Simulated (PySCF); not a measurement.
Compound: C7H16N2.
Structure used (GFN2-xTB), in Å, numbered top down from 1:
```
atom  x, y, z in Å
C1     3.3857    0.6789   -0.0331
N2     2.1395    0.2438    0.5610
C3     1.3278   -0.5530   -0.3362
C4     0.0176   -0.9883    0.3476
N5    -0.7671   -1.9182   -0.4470
C6    -0.8085    0.2399    0.7299
C7    -2.2022   -0.0307    1.3211
C8    -2.7957    1.0202    0.3726
C9    -1.4626    1.0739   -0.3880
H10    4.0034   -0.1484   -0.4178
H11    3.9614    1.2270    0.7107
H12    3.1616    1.3497   -0.8634
H13    2.3313   -0.2927    1.4030
H14    1.8644   -1.4535   -0.6984
H15    1.0924    0.0669   -1.2082
H16    0.2722   -1.5166    1.2773
H17   -1.0244   -1.4950   -1.3321
H18   -0.2260   -2.7514   -0.6497
H19   -0.1894    0.8625    1.3762
H20   -2.5380   -1.0401    1.0978
H21   -2.3153    0.1636    2.3855
H22   -3.0355    1.9569    0.8712
H23   -3.6589    0.6996   -0.2069
H24   -1.0391    2.0648   -0.5387
H25   -1.5053    0.5645   -1.3483
```

Definitions: NICS(0) = −σiso at the ring centroid; NICS(1) = −σiso and NICS(1)zz = −σzz at ±1 Å along the ring normal z. Level: GIAO PBE0/pcSseg-1 (PySCF, non-relativistic, gas phase) on the GFN2-xTB geometry, one conformer.

Ring bond lengths (Å), with Mayer bond orders in brackets: C6–C7 1.538 (1.01), C7–C8 1.535 (1.05), C8–C9 1.536 (1.05), C9–C6 1.541 (1.00).

Task: Give the NICS values of each ring in ppm.

Result: 
```tsv
ring	type	NICS(0)	NICS(1), two faces	NICS(1)zz, two faces	rms pucker (Å)	centre to ring atoms, mean (Å)
C6–C7–C8–C9	4-membered carbocycle; formal bonds all single	-0.3	-0.8 / 0.1	4.2 / 3.8	0.07	1.08
```

Task: What can be read from them?

Result: 
- C6–C7–C8–C9: mean NICS(1)zz 4.0 ppm, deshielded. C6, C7, C8, C9 have four or more neighbours, and the NICS criterion for π rings isn't applied.

On Arm Neoverse V2, one thread, on a shared host, this took 52 s of wall time. This is the whole shielding run at PBE0/pcSseg-1, SCF included.
